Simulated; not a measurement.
Reactions of CH7FSi2, SMILES `FC[SiH2][SiH3]`.

Calculated with an electronic-structure code (gas phase, PBE0-D4/def2-TZVP geometries, no zero-point term in ΔE). CBS: MP2 limit from def2 TZ/QZ plus the TZ coupled-cluster correction, frozen cores. This one scheme is used for every species. DFT in def2-TZVPP. Elements past krypton have def2 core potentials. For I outer-core shells are correlated without core-valence functions, which leaves a few kJ/mol of doubt a bond. One conformer a species, not always the lowest. Close contacts that the SMILES don't draw, and that count in the energies: Al···F 2.01 Å in `FC[SiH2][NH][AlH2]`.

| reaction | MP2/CBS(def2) (kJ/mol) | ωB97M-V (kJ/mol) | HF/CBS(def2) (kJ/mol) | PBE-D4 (kJ/mol) | CCSD(T)/CBS(def2) (kJ/mol) |
| --- | --- | --- | --- | --- | --- |
| `FC[SiH2][SiH3]` + `C=NCO` → `C=NCO[SiH3]` + `FC[SiH3]` | -96 | -91 | -111 | -65 | -88 |
| `FC[SiH2][SiH3]` + `BNC=C` → `BN([SiH3])C=C` + `FC[SiH3]` | -40 | -31 | -36 | -7 | -31 |
| `FC[SiH2][SiH3]` + `O[SiH2]O` → `O[SiH2]OCF` + `[SiH3][SiH3]` | 35 | 27 | 12 | 29 | 30 |
| `FC[SiH2][SiH3]` + `OBS` → `FC[SiH2]BS` + `O[SiH3]` | 43 | 51 | 45 | 62 | 47 |
| `FC[SiH2][SiH3]` + `BNC` → `BN(C)[SiH3]` + `FC[SiH3]` | -43 | -35 | -46 | -11 | -34 |
| `FC[SiH2][SiH3]` + `BNC` → `BN(C)[SiH2][SiH3]` + `CF` | -64 | -53 | -57 | -45 | -58 |
| `FC[SiH2][SiH3]` + `FC[NH][AlH2]` → `FC[SiH2][NH][AlH2]` + `FC[SiH3]` | -103 | -97 | -96 | -64 | -95 |
| `FC[SiH2][SiH3]` + `OI` → `O[SiH2][SiH3]` + `FCI` | -211 | -194 | -216 | -183 | -198 |
| `FC[SiH2][SiH3]` + `OBCl` → `[SiH3][SiH2]OBCl` + `CF` | -102 | -94 | -117 | -82 | -98 |
| `FC[SiH2][SiH3]` + `BN([SiH3])C=C` → `BN(C=C)[SiH2][SiH3]` + `FC[SiH3]` | 3 | 4 | 8 | 3 | 3 |

Largest T1 diagnostic: 0.014, for `FC[SiH2]BS`.

Wall-clock times of runs on species here (3 to 16 atoms): PBE-D4/def2-TZVPP single point (24 runs), 0.5 to 13 s each on 2 to 4 threads, plus one NVIDIA H100 GPU for 2 of the runs; PBE0-D4/def2-TZVP vibrational analysis (18 runs), 5 s to 4.5 min each on 2 to 4 threads, plus one NVIDIA H100 GPU for 2 of the runs. They ran on various AMD EPYC, Arm Neoverse and Intel Xeon processors (where recorded). Some hosts and some GPUs were shared, and the program was a development build.
